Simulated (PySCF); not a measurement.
Isomers of C3H6F2Ge, mass 153.965 u with the commonest isotopes. Theory: PySCF, PBE0-D3(BJ)/def2-SVP geometry optimisation, gas phase. One conformer each, none proved a minimum here; rigid rotors.

Question: Order these by rotational constant A, largest first.
A. `[F:1][C@@H:2]1[CH2:3][GeH2:4][C@H:5]1[F:6]` with F1–C2–C3–Ge4 -88°, C2–C3–Ge4–C5 -19°, C3–Ge4–C5–F6 -92°, F1–C2–C5–Ge4 90°
B. `[CH2:1]=[C:2]([GeH3:3])[CH:4]([F:5])[F:6]` with C1–C2–C4–F5 -131°
C. `[CH2:1]=[C:2]([CH2:3][F:4])[GeH2:5][F:6]` with C1–C2–C3–F4 -142°, C1–C2–Ge5–F6 -123°

Answer: B (3286 MHz), C (3045 MHz), A (2917 MHz).

Question: Order these by out-of-plane moment Σ m c² = (Ia + Ib − Ic)/2, smallest first.
A. `[F:1][C@@H:2]1[CH2:3][GeH2:4][C@H:5]1[F:6]` with F1–C2–C3–Ge4 -88°, C2–C3–Ge4–C5 -19°, C3–Ge4–C5–F6 -92°, F1–C2–C5–Ge4 90°
B. `[CH2:1]=[C:2]([GeH3:3])[CH:4]([F:5])[F:6]` with C1–C2–C4–F5 -131°
C. `[F:1][C@@H:2]1[CH2:3][C@H:4]([F:5])[GeH2:6]1` with F1–C2–C3–C4 -146°, C2–C3–C4–F5 146°, C3–C4–Ge6–C2 -18°, F1–C2–Ge6–C4 136°
D. `[CH2:1]=[C:2]([CH2:3][F:4])[GeH2:5][F:6]` with C1–C2–C3–F4 -142°, C1–C2–Ge5–F6 -123°

Answer: C (18.47 u·Å²), D (38.16 u·Å²), A (41.58 u·Å²), B (46.63 u·Å²).

Question: Order these by radius of gyration √(Σ m r²/M), smallest first.
A. `[F:1][C@@H:2]1[CH2:3][GeH2:4][C@H:5]1[F:6]` with F1–C2–C3–Ge4 -88°, C2–C3–Ge4–C5 -19°, C3–Ge4–C5–F6 -92°, F1–C2–C5–Ge4 90°
B. `[CH2:1]=[C:2]([CH2:3][F:4])[GeH2:5][F:6]` with C1–C2–C3–F4 -142°, C1–C2–Ge5–F6 -123°
C. `[CH2:1]=[C:2]([GeH3:3])[CH:4]([F:5])[F:6]` with C1–C2–C4–F5 -131°

Answer: A (1.536 Å), B (1.632 Å), C (1.704 Å).

```csv
SMILES,point group,Ia (u·Å²),Ib (u·Å²),Ic (u·Å²),κ,μa (D),μb (D),μc (D)
C=[C](CF)[GeH2][F],C1,165.96,282.15,371.78,-0.49,1.42,2.65,0.31
F[C@@H]1[CH2][GeH2][C@H]1F,C1,173.24,231.47,321.55,-0.09,0.61,0.35,0.55
F[C@@H]1C[C@H](F)[GeH2]1,Cs,168.09,253.73,384.88,-0.20,0.01,0.58,1.60
C=[C]([GeH3])C(F)F,C1,153.79,340.02,400.55,-0.78,0.32,2.12,0.35
```

Cost: 4 timed runs behind this (PBE0-D3(BJ)/def2-SVP geometry optimisation; inputs of 12 atoms) needed 59 to 89 s of wall time each, on one thread of Arm Neoverse V1 or Arm Neoverse V2. The hosts were shared, so the times are rough.
